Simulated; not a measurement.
Task: Spin polarisation of the 5d7 shell in the iridium ion Ir+. Start: [Xe] 4f14 5d(up 3.5, down 3.5) 6s(up 0.5, down 0.5); electrons of 5d are moved from spin down to spin up, other shells keep equal spins. All-electron calculation, non-relativistic Kohn-Sham, PBEsol, spin-polarised, spherical densities, point nucleus. Program: a radial shooting solver on a logarithmic mesh with Libxc functionals. Estimate the energy gained and the exchange splitting at a moment of 3 Bohr magnetons.

Result: At moment 3 the spin-polarisation energy is -1.400 eV and the 5d exchange splitting 1.875 eV, that is 0.625 eV per Bohr magneton; E = -I m^2/4 would give I = 0.622 eV.

Cost: of two timed runs behind this, the shorter needed 0.26 s of wall time and the longer 0.27 s, on one thread (processor not recorded).
